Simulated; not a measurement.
System: C3H9FGe, charge 0, multiplicity 1. 
Coordinates optimised at B3LYP-D3(BJ)/def2-TZVP:
SMILES: [CH3][Ge]([CH3])([CH3])[F]
```xyz
14

C      1.6029    -0.9233    -0.6459
Ge    -0.0031    -0.0035    -0.0178
C     -1.6031    -1.1255    -0.0492
C     -0.2671     1.7487    -0.8424
F      0.2947     0.3310     1.6956
H      1.5091    -1.1718    -1.7041
H      1.7514    -1.8439    -0.0822
H      2.4759    -0.2851    -0.5124
H     -2.4408    -0.5952     0.4027
H     -1.4266    -2.0444     0.5093
H     -1.8653    -1.3846    -1.0761
H     -1.1165     2.2540    -0.3836
H     -0.4591     1.6407    -1.9110
H      0.6223     2.3636    -0.7072
```
Charge 0, spin multiplicity 1.

Dipole moments at this geometry, in debye (magnitudes).

```csv
level,program,dipole (D)
r2SCAN/def2-TZVPD,unnamed code,…
B97M-V/def2-TZVPD,unnamed code,2.64
BHLYP/def2-TZVPD,unnamed code,2.80
r2SCAN0/def2-TZVPD,unnamed code,2.74
HSE06/def2-TZVPD,unnamed code,2.71
CAM-B3LYP/def2-TZVPD,unnamed code,2.76
LC-wPBE/def2-TZVPD,unnamed code,2.76
wB97M-V/def2-TZVPD,unnamed code,2.71
wB97X-V/def2-TZVPD,unnamed code,2.72
CCSD(T)/aug-cc-pVDZ,unnamed code,…
```

Problem. Some entries are withheld; supply them.

Solution. 
- r2SCAN/def2-TZVPD, dipole (D): 2.66
- CCSD(T)/aug-cc-pVDZ, dipole (D): 2.67
